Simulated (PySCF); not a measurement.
Identify the unknown among the candidates.

All candidates are C4H6N2S.

| technique | computed result |
| --- | --- |
| UV, strongest line | among the 8 lowest singlet transitions: S2 at 5.03 eV (246 nm, f = 0.100) [TDDFT B3LYP/def2-SVPD] |
| UV, first state | lowest singlet excitation: 4.57 eV (272 nm, f = 0.003) [TDDFT B3LYP/def2-SVPD] |
| 1H NMR | chemical shifts (computed TMS as zero) by class: 7.82 (1 H), 3.90 (2 H), 2.18 (3 H) ppm [GIAO PBE0/pcSseg-1] |
| Dipole | 3.97 D [B3LYP/def2-SVPD] |
| Triplet | lowest triplet excitation (Tamm–Dancoff): 3.52 eV [TDA B3LYP/def2-SVPD] |
| NMR, other nuclei | isotropic shieldings of nuclei other than C and H, by class: -24 (1 N), 196 (1 N), 155 (1 S) ppm [GIAO PBE0/pcSseg-1] |
| 13C NMR | chemical shifts (computed TMS as zero) by class: 176.8 (1 C), 161.6 (1 C), 113.5 (1 C), 10.7 (1 C) ppm [GIAO PBE0/pcSseg-1] |
| Rotational structure | rotational constants A, B, C: 3.446, 2.427, 1.438 GHz [GFN2-xTB] |
| Polarisability | 80.0 au [B3LYP/def2-SVPD] |

Gas-phase values; electronic properties from PySCF, density fitting. Levels stand in brackets. Isolated species at its GFN2-xTB geometry, gas phase. Each NMR value is the plain mean over a class of atoms that symmetry, rotation or inversion makes alike.

**Question.** Which candidate is it?
A. `Cc1nnc(C)s1`
B. `NCc1cnsc1`
C. `Cc1nnsc1C`
D. `Cc1n[nH]cc1S`
E. `Cc1cnsc1N`

**Answer.** E. It is `Cc1cnsc1N`. Numbering: `[CH3:1][c:2]1[cH:3][n:4][s:5][c:6]1[NH2:7]`. Its formula, C4H6N2S, gives 3 degrees of unsaturation: 1 ring and 2 π bonds in the structure found (Kekulé form). 4 carbons fall into 4 classes; from least to most shielded: aromatic carbon bearing nitrogen [C6] (176.8 ppm), aromatic CH next to a ring nitrogen [C3] (161.6 ppm), substituted aromatic carbon [C2] (113.5 ppm), benzylic-type carbon [C1] (10.7 ppm). Hydrogen classes from least to most shielded: 1 H on an aromatic CH next to a ring nitrogen, C3 (7.82 ppm), 2 H on an aniline-type nitrogen, N7 (3.90 ppm), 3 H on a benzylic-type carbon, C1 (2.18 ppm, a mean of values up to 0.6 ppm apart in this geometry). The other shieldings belong to: -24 ppm, pyridine-type nitrogen [N4]; 196 ppm, aniline-type nitrogen [N7]; 155 ppm, ring sulfur [S5]. S1 is mainly HOMO→LUMO+1 (weight 0.79); the largest Löwdin shares of the orbital it empties are 0.24 on the aniline-type nitrogen, 0.22 on the pyridine-type nitrogen, 0.18 on the substituted aromatic carbon and 0.17 on the aromatic carbon bearing nitrogen, of the orbital it fills 0.42 on the ring sulfur, 0.11 on an N–H hydrogen, 0.10 on the aniline-type nitrogen and 0.08 on the aromatic carbon bearing nitrogen. By its constants the optimised geometry is an asymmetric top.

The others, at the same levels:
- `Cc1nnc(C)s1` fails: it has 2 carbon classes against 4; its computed 13C shifts are 170.8 (2 C), 18.7 (2 C) ppm, 1H shifts are 2.85 (6 H) ppm and rotational constant A is 5.173 GHz (against 3.446 GHz).
- `NCc1cnsc1` fails: its computed 13C shifts are 162.6 (1 C), 152.7 (1 C), 144.7 (1 C), 45.1 (1 C) ppm, 1H shifts are 9.00 (1 H), 8.11 (1 H), 4.44 (2 H), 0.84 (2 H) ppm and rotational constant A is 6.343 GHz (against 3.446 GHz).
- `Cc1nnsc1C` fails: its computed 13C shifts are 159.5 (1 C), 156.0 (1 C), 14.3 (1 C), 12.1 (1 C) ppm and 1H shifts are 2.87 (3 H), 2.66 (3 H) ppm.
- `Cc1n[nH]cc1S` fails: its computed 13C shifts are 148.3 (1 C), 127.9 (1 C), 114.7 (1 C), 14.0 (1 C) ppm, 1H shifts are 9.01 (1 H), 7.07 (1 H), 3.33 (1 H), 2.35 (3 H) ppm and smallest rotational constant is 1.297 GHz (against 1.438 GHz).

Each candidate is one conformer, not necessarily the lowest. The conformers computed, where there is a choice (atom-mapped SMILES and torsion angles):
- `[CH3:1][c:2]1[cH:3][n:4][s:5][c:6]1[NH2:7]`: H–N7–C6–S5 20°, H–N7–C6–S5 158°
- `[NH2:1][CH2:2][c:3]1[cH:4][n:5][s:6][cH:7]1`: N1–C2–C3–C4 -46°, H–N1–C2–C3 179°, H–N1–C2–C3 -62°
- `[CH3:1][c:2]1[n:3][nH:4][cH:5][c:6]1[SH:7]`: H–S7–C6–C5 0°

Time and hardware: 9 timed runs behind this (inputs of 13 atoms) took 15 to 50 s of wall time each (median 26 s), on one thread of various Arm Neoverse processors (where recorded). Among them: TDDFT PBE0/def2-SVPD, 22 s; PBE0/pcSseg-1 NMR shielding (5 runs), 15 to 50 s each; TDDFT B3LYP/def2-SVPD, 37 s. The times give a sense of scale, and aren't a controlled comparison. Some hosts were shared with other jobs, which can slow a run.
